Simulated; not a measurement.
Candidate structures and what became of them. MoH6. Multiplicity 1 throughout.

Calculation: MP2/def2-TZVP with def2 ECPs, restricted, no frozen orbitals as run.

```json
[
 {"": "A", "start": "pentagonal pyramidal", "first stationary point": "minimum", "final structure": "same bonds, six-coordinate with largest angles of 117° and 117°; against B: sorted bond angles differing by up to 52°", "point group": "C5v", "ΔE (kcal/mol)": "3.5"},
 {"": "B", "start": "octahedral", "first stationary point": "saddle of order 6 (Oh; octahedral; against the end: H–Mo 1.79 against 1.62/1.67 Å; sorted bond angles differing by up to 62°)", "final structure": "same bonds, six-coordinate with largest angles of 118° and 118°", "point group": "C3v", "ΔE (kcal/mol)": "0.0"},
 {"": "C", "start": "trigonal prismatic", "first stationary point": "saddle of order 5 (D3h; trigonal prismatic; against the end: H–Mo 1.70 against 1.62/1.67 Å; sorted bond angles differing by up to 29°)", "final structure": "same bonds, six-coordinate with largest angles of 118° and 118°", "point group": "C3v", "ΔE (kcal/mol)": "0.0"}
]
```

A symmetric start tends to keep its symmetry and may stop on a saddle point; such points were followed down their imaginary modes. ΔE is the electronic energy of the final structure above the lowest one found. Bonds are judged by distance (1.2 times the sum of covalent radii, 1.32 for bridging hydrogen, 1.5 where pieces are held stiffly; atoms across a flat four-ring of two O, N, S or halogen bridges, and doubly bridged s-block atoms, are not joined). An optimiser finds the nearest stationary point, so a lower structure may exist.
